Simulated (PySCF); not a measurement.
A series of substituents X on one scaffold: BH2-X. Gas-phase values, no solvent. One relaxed conformer stands for each flexible species; it need not be the lowest. Strings in code marks are SMILES.

Method: M06-2X/def2-TZVP (PySCF). Excitations are Tamm–Dancoff values on a coarser integration grid. The basis has no diffuse functions, so Rydberg states are missing or too high.

```
species                        HOMO (eV)  S1 oscillator strength  S1 excitation (TDA) (eV)  LUMO (eV)
----------------------------  ----------  ----------------------  ------------------------  ---------
X = vinyl (`BC=C`)            (withheld)                   0.001                      5.36      -1.12
X = dimethylamino (`BN(C)C`)       -8.68                   0.323                      7.19          –
X = boryl                          -9.82              (withheld)                      4.93      -0.71
X = mercapto (`BS`)           (withheld)                   0.000                      6.18      -0.37
X = hydroxy (`BO`)                -10.28              (withheld)                      6.48          –
X = isocyano (`B[N+]#[C-]`)   (withheld)                   0.000                      4.97      -1.77
```

Q: Complete the blanks.

A: 
- X = vinyl (`BC=C`), HOMO (eV): -9.64
- X = boryl, S1 oscillator strength: 0.003
- X = mercapto (`BS`), HOMO (eV): -9.54
- X = hydroxy (`BO`), S1 oscillator strength: 0.000
- X = isocyano (`B[N+]#[C-]`), HOMO (eV): -10.74
